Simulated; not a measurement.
The input (input.yaml):

```yaml
crystal:
  periodic: [false, false, false]
  atoms:
    - { symbol: In, position_ang: [-0.7838, -0.8453, -0.547] }
    - { symbol: "N", position_ang: [0.7436, 1.0321, 0.0296] }
    - { symbol: Cl, position_ang: [0.3964, -2.3573, -1.8078] }
    - { symbol: Cl, position_ang: [-3.0174, -0.4615, -0.9217] }
    - { symbol: H, position_ang: [0.5965, 0.4745, 1.233] }
    - { symbol: Cl, position_ang: [-0.115, -0.7911, 2.2219] }
    - { symbol: H, position_ang: [0.4689, 2.0057, 0.0474] }
    - { symbol: H, position_ang: [1.7108, 0.9429, -0.2554] }
basis:
  gaussian: { orbitals: def2-SVP }
hamiltonian:
  xc: pbe0
  dispersion: d4
relax:
  f_tol: 0.15
  max_steps: 25
  restrain:
    - { distance: [0, 5], at: 3.74, k: 30.0 }
    - { distance: [4, 1], at: 2.32, k: 30.0 }
    - { distance: [0, 1], at: 2.13, k: 30.0 }
    - { distance: [4, 5], at: 1.33, k: 30.0 }
```

Launched with:

```bash
$ dft run input.yaml --threads 2 --pin off --max-ram 3072MiB --backend cpu --events-out ev --progress --plain --runs-dir out
```

Hardware: 2 threads of AMD EPYC 9R14 (Zen 4) (shared host).

Task: Roughly how long does this run take, and how much memory?

Result: 21 s, with a peak of 0.31 GiB, for 8 ionic steps.
